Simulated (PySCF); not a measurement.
PySCF input for O2Si, SMILES [Si](=O)[O] (connectivity only; charge and spin as stated), charge -1, multiplicity 2, PBE/def2-TZVPD. Geometry optimised at B3LYP-D3(BJ)/def2-TZVPD. The isomer is the one that the SMILES or the coordinates give; other isomers of the formula were not compared.

```python
import numpy as np
from pyscf import gto, scf, dft, lo
from pyscf.data import radii
from pyscf.prop.polarizability import uks as pol

mol = gto.M(
    atom='''
    O     0.00000000    1.45486220    0.25927770
    Si    0.00000000    0.00000000   -0.29631738
    O     0.00000000   -1.45486220    0.25927770
    ''',
    basis='def2-TZVPD',
    charge=-1,
    spin=1,
    max_memory=1600,
    verbose=4,
)
mf = dft.UKS(mol, xc='pbe').density_fit(auxbasis='def2-universal-jkfit')
mf.grids.level = 3
mf.conv_tol = 1e-10
mf.max_cycle = 100
mf.kernel()
fine, coarse = mf.grids, dft.Grids(mol).set(level=1).build(with_non0tab=True)
for _ in range(3):  # follow internal instabilities
    mf.grids = coarse
    mo, _, stable, _ = mf.stability(return_status=True, nroots=4)
    mf.grids = fine
    if stable:
        break
    mf.kernel(mf.make_rdm1(mo, mf.mo_occ))
mf.analyze()

# [left out here: the lines that compute and print the populations, bond orders and multipoles]
```

It prints:

```
[...]
MO #109 energy= 6.35935222652174   | 6.37618623425272   occ= 0 | 0
MO #110 energy= 6.49513866932205   | 6.49816092129616   occ= 0 | 0
MO #111 energy= 6.49866532293578   | 6.50849489916954   occ= 0 | 0
MO #112 energy= 6.52525447481006   | 6.52936304170913   occ= 0 | 0
MO #113 energy= 6.52621895288136   | 6.53235057471848   occ= 0 | 0
MO #114 energy= 6.66578669109271   | 6.68319161094439   occ= 0 | 0
MO #115 energy= 6.69788817590245   | 6.70516124524918   occ= 0 | 0
MO #116 energy= 6.75783318409842   | 6.77156877082471   occ= 0 | 0
MO #117 energy= 6.92615663661104   | 6.94132708348448   occ= 0 | 0
MO #118 energy= 6.94584646641222   | 6.96204519061165   occ= 0 | 0
MO #119 energy= 7.01910787032812   | 7.03355463217142   occ= 0 | 0
MO #120 energy= 7.2021637066381    | 7.20915298112011   occ= 0 | 0
MO #121 energy= 11.5690036539429   | 11.5754518344152   occ= 0 | 0
MO #122 energy= 43.3956275232672   | 43.4001235665122   occ= 0 | 0
MO #123 energy= 43.3988453391526   | 43.4033427499653   occ= 0 | 0

To work with the spin densities directly, `use mulliken_meta_spin()` only printing them here.

 ** Mulliken spin pop alpha/beta on meta-lowdin orthogonal AOs **
 ** Mulliken Spin Density (per AO)  **
spin_pop of  0 O 1s       -0.00000
spin_pop of  0 O 2s        0.00432
spin_pop of  0 O 3s        0.00036
spin_pop of  0 O 4s        0.00450
spin_pop of  0 O 5s        0.00714
spin_pop of  0 O 6s        0.00285
spin_pop of  0 O 2px      -0.01408
spin_pop of  0 O 2py       0.04533
spin_pop of  0 O 2pz       0.11592
spin_pop of  0 O 3px      -0.00020
spin_pop of  0 O 3py      -0.00021
spin_pop of  0 O 3pz       0.00197
spin_pop of  0 O 4px      -0.00000
spin_pop of  0 O 4py       0.00187
spin_pop of  0 O 4pz       0.00093
spin_pop of  0 O 5px      -0.00001
spin_pop of  0 O 5py       0.00018
spin_pop of  0 O 5pz       0.00099
spin_pop of  0 O 3dxy     -0.00003
spin_pop of  0 O 3dyz      0.00135
spin_pop of  0 O 3dz^2     0.00000
spin_pop of  0 O 3dxz      0.00000
spin_pop of  0 O 3dx2-y2    0.00066
spin_pop of  0 O 4dxy     -0.00000
spin_pop of  0 O 4dyz      0.00047
spin_pop of  0 O 4dz^2     0.00000
spin_pop of  0 O 4dxz     -0.00002
spin_pop of  0 O 4dx2-y2    0.00016
spin_pop of  0 O 5dxy     -0.00001
spin_pop of  0 O 5dyz     -0.00003
spin_pop of  0 O 5dz^2    -0.00000
spin_pop of  0 O 5dxz     -0.00003
spin_pop of  0 O 5dx2-y2   -0.00002
spin_pop of  0 O 4f-3      0.00004
spin_pop of  0 O 4f-2      0.00001
spin_pop of  0 O 4f-1      0.00001
spin_pop of  0 O 4f+0      0.00004
spin_pop of  0 O 4f+1     -0.00000
spin_pop of  0 O 4f+2      0.00010
spin_pop of  0 O 4f+3      0.00000
spin_pop of  1 Si 1s       -0.00000
spin_pop of  1 Si 2s        0.00003
spin_pop of  1 Si 3s        0.36739
spin_pop of  1 Si 4s        0.04335
spin_pop of  1 Si 5s        0.00195
spin_pop of  1 Si 6s        0.00182
spin_pop of  1 Si 2px      -0.00001
spin_pop of  1 Si 2py       0.00000
spin_pop of  1 Si 2pz       0.00001
spin_pop of  1 Si 3px       0.03002
spin_pop of  1 Si 3py      -0.00710
spin_pop of  1 Si 3pz       0.18939
spin_pop of  1 Si 4px      -0.00002
spin_pop of  1 Si 4py      -0.00045
spin_pop of  1 Si 4pz       0.00088
spin_pop of  1 Si 5px      -0.00005
spin_pop of  1 Si 5py       0.00011
spin_pop of  1 Si 5pz       0.00014
spin_pop of  1 Si 6px      -0.00000
spin_pop of  1 Si 6py      -0.00000
spin_pop of  1 Si 6pz       0.00006
spin_pop of  1 Si 3dxy      0.00029
spin_pop of  1 Si 3dyz      0.00040
spin_pop of  1 Si 3dz^2     0.00911
spin_pop of  1 Si 3dxz     -0.00126
spin_pop of  1 Si 3dx2-y2    0.01215
spin_pop of  1 Si 4dxy     -0.00000
spin_pop of  1 Si 4dyz     -0.00011
spin_pop of  1 Si 4dz^2     0.00047
spin_pop of  1 Si 4dxz      0.00003
spin_pop of  1 Si 4dx2-y2   -0.00008
spin_pop of  1 Si 5dxy     -0.00000
spin_pop of  1 Si 5dyz     -0.00004
spin_pop of  1 Si 5dz^2     0.00113
spin_pop of  1 Si 5dxz     -0.00000
spin_pop of  1 Si 5dx2-y2    0.00117
spin_pop of  1 Si 4f-3     -0.00007
spin_pop of  1 Si 4f-2     -0.00001
spin_pop of  1 Si 4f-1     -0.00018
spin_pop of  1 Si 4f+0      0.00021
spin_pop of  1 Si 4f+1     -0.00003
spin_pop of  1 Si 4f+2      0.00039
spin_pop of  1 Si 4f+3     -0.00021
spin_pop of  2 O 1s       -0.00000
spin_pop of  2 O 2s        0.00432
spin_pop of  2 O 3s        0.00036
spin_pop of  2 O 4s        0.00450
spin_pop of  2 O 5s        0.00714
spin_pop of  2 O 6s        0.00285
spin_pop of  2 O 2px      -0.01408
spin_pop of  2 O 2py       0.04533
spin_pop of  2 O 2pz       0.11592
spin_pop of  2 O 3px      -0.00020
spin_pop of  2 O 3py      -0.00021
spin_pop of  2 O 3pz       0.00197
spin_pop of  2 O 4px      -0.00000
spin_pop of  2 O 4py       0.00187
spin_pop of  2 O 4pz       0.00093
spin_pop of  2 O 5px      -0.00001
spin_pop of  2 O 5py       0.00018
spin_pop of  2 O 5pz       0.00099
spin_pop of  2 O 3dxy     -0.00003
spin_pop of  2 O 3dyz      0.00135
spin_pop of  2 O 3dz^2     0.00000
spin_pop of  2 O 3dxz      0.00000
spin_pop of  2 O 3dx2-y2    0.00066
spin_pop of  2 O 4dxy     -0.00000
spin_pop of  2 O 4dyz      0.00047
spin_pop of  2 O 4dz^2     0.00000
spin_pop of  2 O 4dxz     -0.00002
spin_pop of  2 O 4dx2-y2    0.00016
spin_pop of  2 O 5dxy     -0.00001
spin_pop of  2 O 5dyz     -0.00003
spin_pop of  2 O 5dz^2    -0.00000
spin_pop of  2 O 5dxz     -0.00003
spin_pop of  2 O 5dx2-y2   -0.00002
spin_pop of  2 O 4f-3      0.00004
spin_pop of  2 O 4f-2      0.00001
spin_pop of  2 O 4f-1      0.00001
spin_pop of  2 O 4f+0      0.00004
spin_pop of  2 O 4f+1     -0.00000
spin_pop of  2 O 4f+2      0.00010
spin_pop of  2 O 4f+3      0.00000
 ** Mulliken Spin Density (per atom)  **
spin density of  0 O =      0.17456
spin density of  1 Si =      0.65087
spin density of  2 O =      0.17456
 ** Mulliken pop alpha/beta on meta-lowdin orthogonal AOs **
 ** Mulliken pop       alpha | beta **
pop of  0 O 1s        0.99997 | 0.99997
pop of  0 O 2s        0.89009 | 0.88577
pop of  0 O 3s        0.00365 | 0.00329
pop of  0 O 4s        0.00551 | 0.00102
pop of  0 O 5s        0.00751 | 0.00037
pop of  0 O 6s        0.00292 | 0.00006
pop of  0 O 2px       0.82525 | 0.83932
pop of  0 O 2py       0.86214 | 0.81682
pop of  0 O 2pz       0.90173 | 0.78582
pop of  0 O 3px       0.00372 | 0.00392
pop of  0 O 3py       0.00205 | 0.00226
pop of  0 O 3pz       0.00446 | 0.00248
pop of  0 O 4px       0.00001 | 0.00001
pop of  0 O 4py       0.00230 | 0.00043
pop of  0 O 4pz       0.00102 | 0.00009
pop of  0 O 5px       0.00031 | 0.00033
pop of  0 O 5py       0.00068 | 0.00049
pop of  0 O 5pz       0.00122 | 0.00023
pop of  0 O 3dxy      0.00143 | 0.00146
pop of  0 O 3dyz      0.00291 | 0.00156
pop of  0 O 3dz^2     0.00086 | 0.00086
pop of  0 O 3dxz      0.00028 | 0.00028
pop of  0 O 3dx2-y2    0.00264 | 0.00198
pop of  0 O 4dxy      0.00017 | 0.00017
pop of  0 O 4dyz      0.00066 | 0.00019
pop of  0 O 4dz^2     0.00012 | 0.00012
pop of  0 O 4dxz      0.00014 | 0.00015
pop of  0 O 4dx2-y2    0.00048 | 0.00033
pop of  0 O 5dxy      0.00020 | 0.00021
pop of  0 O 5dyz      0.00019 | 0.00022
pop of  0 O 5dz^2     0.00010 | 0.00010
pop of  0 O 5dxz      0.00007 | 0.00009
pop of  0 O 5dx2-y2    0.00038 | 0.00040
pop of  0 O 4f-3      0.00012 | 0.00008
pop of  0 O 4f-2      0.00004 | 0.00003
pop of  0 O 4f-1      0.00008 | 0.00007
pop of  0 O 4f+0      0.00008 | 0.00004
pop of  0 O 4f+1      0.00000 | 0.00000
pop of  0 O 4f+2      0.00017 | 0.00007
pop of  0 O 4f+3      0.00007 | 0.00006
pop of  1 Si 1s        0.99999 | 0.99999
pop of  1 Si 2s        0.99978 | 0.99975
pop of  1 Si 3s        0.77630 | 0.40891
pop of  1 Si 4s        0.04678 | 0.00343
pop of  1 Si 5s        0.00250 | 0.00055
pop of  1 Si 6s        0.00193 | 0.00011
pop of  1 Si 2px       0.99987 | 0.99988
pop of  1 Si 2py       0.99990 | 0.99990
pop of  1 Si 2pz       0.99989 | 0.99989
pop of  1 Si 3px       0.31607 | 0.28605
pop of  1 Si 3py       0.26021 | 0.26731
pop of  1 Si 3pz       0.46506 | 0.27567
pop of  1 Si 4px       0.00055 | 0.00057
pop of  1 Si 4py       0.00922 | 0.00968
pop of  1 Si 4pz       0.00206 | 0.00118
pop of  1 Si 5px       0.00013 | 0.00018
pop of  1 Si 5py       0.00171 | 0.00160
pop of  1 Si 5pz       0.00042 | 0.00027
pop of  1 Si 6px       0.00002 | 0.00002
pop of  1 Si 6py       0.00026 | 0.00027
pop of  1 Si 6pz       0.00009 | 0.00003
pop of  1 Si 3dxy      0.01734 | 0.01706
pop of  1 Si 3dyz      0.01045 | 0.01004
pop of  1 Si 3dz^2     0.01298 | 0.00388
pop of  1 Si 3dxz      0.00076 | 0.00202
pop of  1 Si 3dx2-y2    0.01344 | 0.00129
pop of  1 Si 4dxy      0.00004 | 0.00004
pop of  1 Si 4dyz      0.00062 | 0.00073
pop of  1 Si 4dz^2     0.00070 | 0.00023
pop of  1 Si 4dxz      0.00006 | 0.00003
pop of  1 Si 4dx2-y2    0.00070 | 0.00077
pop of  1 Si 5dxy      0.00136 | 0.00136
pop of  1 Si 5dyz      0.00144 | 0.00149
pop of  1 Si 5dz^2     0.00140 | 0.00026
pop of  1 Si 5dxz      0.00003 | 0.00003
pop of  1 Si 5dx2-y2    0.00163 | 0.00046
pop of  1 Si 4f-3      0.00062 | 0.00068
pop of  1 Si 4f-2      0.00001 | 0.00002
pop of  1 Si 4f-1      0.00032 | 0.00050
pop of  1 Si 4f+0      0.00052 | 0.00032
pop of  1 Si 4f+1      0.00001 | 0.00003
pop of  1 Si 4f+2      0.00098 | 0.00059
pop of  1 Si 4f+3      0.00040 | 0.00061
pop of  2 O 1s        0.99997 | 0.99997
pop of  2 O 2s        0.89009 | 0.88577
pop of  2 O 3s        0.00365 | 0.00329
pop of  2 O 4s        0.00551 | 0.00102
pop of  2 O 5s        0.00751 | 0.00037
pop of  2 O 6s        0.00292 | 0.00006
pop of  2 O 2px       0.82525 | 0.83932
pop of  2 O 2py       0.86214 | 0.81682
pop of  2 O 2pz       0.90173 | 0.78582
pop of  2 O 3px       0.00372 | 0.00392
pop of  2 O 3py       0.00205 | 0.00226
pop of  2 O 3pz       0.00446 | 0.00248
pop of  2 O 4px       0.00001 | 0.00001
pop of  2 O 4py       0.00230 | 0.00043
pop of  2 O 4pz       0.00102 | 0.00009
pop of  2 O 5px       0.00031 | 0.00033
pop of  2 O 5py       0.00068 | 0.00049
pop of  2 O 5pz       0.00122 | 0.00023
pop of  2 O 3dxy      0.00143 | 0.00146
pop of  2 O 3dyz      0.00291 | 0.00156
pop of  2 O 3dz^2     0.00086 | 0.00086
pop of  2 O 3dxz      0.00028 | 0.00028
pop of  2 O 3dx2-y2    0.00264 | 0.00198
pop of  2 O 4dxy      0.00017 | 0.00017
pop of  2 O 4dyz      0.00066 | 0.00019
pop of  2 O 4dz^2     0.00012 | 0.00012
pop of  2 O 4dxz      0.00014 | 0.00015
pop of  2 O 4dx2-y2    0.00048 | 0.00033
pop of  2 O 5dxy      0.00020 | 0.00021
pop of  2 O 5dyz      0.00019 | 0.00022
pop of  2 O 5dz^2     0.00010 | 0.00010
pop of  2 O 5dxz      0.00007 | 0.00009
pop of  2 O 5dx2-y2    0.00038 | 0.00040
pop of  2 O 4f-3      0.00012 | 0.00008
pop of  2 O 4f-2      0.00004 | 0.00003
pop of  2 O 4f-1      0.00008 | 0.00007
pop of  2 O 4f+0      0.00008 | 0.00004
pop of  2 O 4f+1      0.00000 | 0.00000
pop of  2 O 4f+2      0.00017 | 0.00007
pop of  2 O 4f+3      0.00007 | 0.00006
In total            16.00000 | 15.00000
 [note: PySCF takes these on meta-Lowdin orbitals]
 ** Mulliken atomic charges   ( Nelec_alpha | Nelec_beta ) **
charge of  0O =     -0.87685  (     4.52571      4.35114 )
charge of  1Si =      0.75370  (     6.94859      6.29771 )
charge of  2O =     -0.87685  (     4.52571      4.35114 )

WARN: System has nonzero charge -1; the dipole moment is origin-dependent.
Location of origin: [0. 0. 0.]

Dipole moment(X, Y, Z, Debye):  0.00000, -0.00000, -0.72565
Mulliken charges [-0.5431  0.0863 -0.5431] spin [0.1395 0.721  0.1395]
lowdin charges [-0.5556  0.1112 -0.5556] spin [0.2166 0.5668 0.2166]
meta_lowdin charges [-0.8769  0.7537 -0.8769] spin [0.1746 0.6509 0.1746]
bond order O1-Si2: Mayer 1.845, Wiberg (Lowdin) 2.774
bond order O1-O3: Mayer 0.024, Wiberg (Lowdin) 0.455
bond order Si2-O3: Mayer 1.845, Wiberg (Lowdin) 2.774
dipole / D [ 0.     -0.     -0.7257] traceless quadrupole (Buckingham) / D A [[  8.9879  -0.       0.    ]
 [ -0.     -13.886   -0.    ]
 [  0.      -0.       4.8982]]
ESP charges [-0.5368  0.0736 -0.5368]
Isotropic polarizability 57.6290564912
Polarizability anisotropy 11.0109664944
```

The run converged.
